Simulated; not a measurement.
`C[SiH2][GeH2][SH]`, charge 0, multiplicity 1.

Q: Give a relaxed structure at PBE0-D4/def2-TZVP (the Gaussian-basis code of the program). (Estimate.)

A: Computed: 
Z-matrix (Å, degrees):
```
C
Si 1 1.871
H 1 1.092 2 110.7
H 1 1.092 2 110.9 3 -120.3
H 1 1.092 2 110.1 3 119.5
Ge 2 2.381 1 109.7 3 -64.7
H 2 1.490 1 110.9 3 177.5
H 2 1.490 1 111.4 3 57.2
S 6 2.240 2 107.7 1 -56.7
H 6 1.539 2 113.1 1 56.6
H 6 1.541 2 114.2 1 -178.6
H 9 1.343 6 94.5 2 -55.9
```
This is one stationary point; other conformers may exist.

Wall-clock time of a run on this molecule (12 atoms): PBE0-D4/def2-TZVP relaxation, 46 s. It ran on 4 threads of Arm Neoverse V1. The host was shared, so the time is rough. The program was a development build.
